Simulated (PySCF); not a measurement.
B2(mu-H)2(Me)4 (C₄H₁₄B₂), SMILES CBC.CBC (of the two monomers; the molecule is their bridged dimer), neutral, multiplicity 1.

Geometry optimised at B3LYP-D3(BJ)/def2-SVP. The isomer is the one that the SMILES or the coordinates give; other isomers of the formula were not compared.

Calculation: TDA-M06-2X/def2-SVPD run with PySCF.

Vertical excitations.  State labels are in the subgroup D2h.

Computed excitation energies, oscillator strengths and character:
```tsv
state	symmetry	energy (eV)	λ (nm)	f	main pairs
S1	B1g	7.31	170	0.000	HOMO→LUMO+2 97 %
S2	B3g	7.72	161	0.000	HOMO→LUMO 94 %
S3	B2g	7.74	160	0.000	HOMO−1→LUMO+2 96 %
S4	Au	8.23	151	0.000	HOMO−2→LUMO+2 96 %
S5	Ag	8.29	150	0.000	HOMO−1→LUMO 96 %
S6	B2u	8.43	147	0.063	HOMO−2→LUMO 52 %, HOMO→LUMO+1 44 %
T1	B1g	7.10	175	0	HOMO→LUMO+2 97 %
T2	B2g	7.44	167	0	HOMO−1→LUMO+2 96 %
```
Triplets are in the Tamm–Dancoff approximation.
